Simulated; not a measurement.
Consider the ligand exchange at a Zn–N bond: `C[SiH2][NH][ZnH]` + NH₃ → `[NH2][ZnH]` + `C[SiH2]N`.

Gas-phase electronic energies from the program, PBE0-D4/def2-TZVP geometries. CCSD(T)/CBS adds triple-zeta CCSD(T) − MP2 to the extrapolated MP2 energy (def2 sets, frozen cores). This one scheme is used for every species. Functionals use def2-TZVPP. B3LYP here is the variant with VWN-RPA as its local correlation; programs differ in this. Scalar relativity is left out up to krypton. Each species was taken in one conformer, which may not be the lowest.

```json
{"level": "B3LYP", "ΔE (kJ/mol)": "14.5"}
{"level": "CCSD/def2-SVP", "ΔE (kJ/mol)": "36.5"}
```

What does CCSD(T)/CBS give? (Best estimate.)

The calculation gave: +23.4 kJ/mol. The listed levels differ from it by -8.9, 13.1 kJ/mol.

Largest T1 diagnostic among the species: 0.016.

Leaving LDA and LC-ωPBE aside and taking each functional with its dispersion term where it has one, the values, not all of them listed here, spread over 5.0 kJ/mol, from CAM-B3LYP-D4 to B97M-V. The D4 term adds +6.9 kJ/mol with B3LYP and +3.8 kJ/mol with PBE0; it sums over pairs of atoms, weighted by their polarisabilities, and B3LYP, whose exchange is more repulsive, gets the larger term. In def2-TZVPP, CCSD(T) changes the Hartree–Fock value by +6.6 kJ/mol (the triples alone add +1.5 kJ/mol) and MP2 changes it by +6.4 kJ/mol.

CCSD(T)/CBS has its own doubt, a few kJ/mol, so smaller differences from it don't rank the levels.

Wall-clock times of runs on species here (4 to 11 atoms): CCSD(T)/def2-SVP single point (2 runs), 0.51 to 2 s each on 2 threads; PBE0-D4/def2-TZVP vibrational analysis (4 runs), 7.5 s to 2.6 min each on 2 to 4 threads. They ran on AMD EPYC 7R13 or Intel Xeon Platinum 8488C (where recorded). Some hosts were shared, so the times are rough. The program was a development build.
